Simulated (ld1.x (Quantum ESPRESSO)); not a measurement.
Building the RRKJ potential for nitrogen (N) (PBEsol, scalar-relativistic).

ld1.x (Quantum ESPRESSO) 7.5 was run on this input:

```
&input
   title='N', zed=7., rel=1, dft='PBESOL', iswitch=3,
   config='[He] 2s2 2p2 3d-2',
   nld=3, rlderiv=1.65, eminld=-31.0, emaxld=5.0, deld=0.1
 /
 &inputp
   pseudotype=2, tm=.false., rho0=0.005, lloc=1,
   nlcc=.false.,
   file_pseudopw='N.UPF', file_wfcaegen='ae.wfc', file_wfcncgen='nc.wfc', file_beta='beta', file_chi='chi'
 /
3
1S  1  0   2.00   0.00  0.30  0.30  0.0
3D  3  2  -2.00   0.50  1.25  1.25  0.0
2P  2  1   2.00   0.00  1.50  1.50  0.0
 &test
   configts(1)='1s2 2s2 2p2'
 /
```

Command:

```bash
ld1.x < N.in > N.out
```

The program printed (shortened: banner, matrices, multipoles, cross overlaps and the repeated all-electron block are left out):

```
[... start of the log left out ...]

     ------------------------ End of All-electron run ------------------------

     --------------------- Generating NC pseudopotential ---------------------

      Generating local pot.: lloc=1, matching radius rcloc =   1.5000

      Wfc   1S  rcut= 0.302  Estimated cut-off energy=      526.43 Ry
      Using 4 Bessel functions for this wfc, rho(0) = 0.005
      This function has    0 nodes for 0 < r <    0.302

      Wfc   3D  rcut= 1.257  Estimated cut-off energy=      141.01 Ry
      This function has    0 nodes for 0 < r <    1.257

       Warning: n=1, l=0 expected 0 nodes, found 1
       Setting wfc to zero for this iteration
       (This warning will only be printed once per wavefunction)

     ------------------- End of pseudopotential generation -------------------

     Computing logarithmic derivative in   1.64520

       Warning: n=2, l=1 expected 0 nodes, found 1
       Setting wfc to zero for this iteration
       (This warning will only be printed once per wavefunction)

       Warning: n=2, l=0 expected 1 nodes, found 2
       Setting wfc to zero for this iteration
       (This warning will only be printed once per wavefunction)

 %%%%%%%%%%%%%%%%%%%%%%%%%%%%%%%%%%%%%%%%%%%%%%%%%%%%%%%%%%%%%%%%%%%%%%%%%%%%%%
     Error in routine run_pseudo (1):
     Errors in PS-KS equation
 %%%%%%%%%%%%%%%%%%%%%%%%%%%%%%%%%%%%%%%%%%%%%%%%%%%%%%%%%%%%%%%%%%%%%%%%%%%%%%

     stopping ...
```

The run stopped because the pseudo-atom solver did not find the valence states with the expected number of nodes, which is the usual sign of a ghost state.

The run took about 0.7 s on one core of a shared server CPU.
